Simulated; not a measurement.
The numbers below are computed, except where a source is named.
Rn+, 85 electrons, occupied as [Xe] 4f13 5d10 6s2 6p6 (not the ground configuration). Code: a radial shooting solver on a logarithmic mesh with Libxc functionals. Model: Dirac Kohn-Sham, PBE, spin-unpolarised, spherical densities, point nucleus; open shells are shared between the two j in proportion to 2j + 1.

X-ray form factor f0, the Fourier transform of the density (f0(0) = 85):

sin(theta)/lambda (1/angstrom)  f0 (electrons)
0.05                                    83.818
0.1                                     80.668
0.15                                    76.444
0.2                                     71.978
0.25                                    67.744
0.3                                     63.890
0.4                                     57.171
0.5                                     51.385
0.6                                     46.345
0.8                                     38.294
1                                       32.255
1.25                                    26.341
1.5                                     21.771
2                                       16.195

Timing: the calculation behind this took 0.18 s of wall time on one thread (processor not recorded).
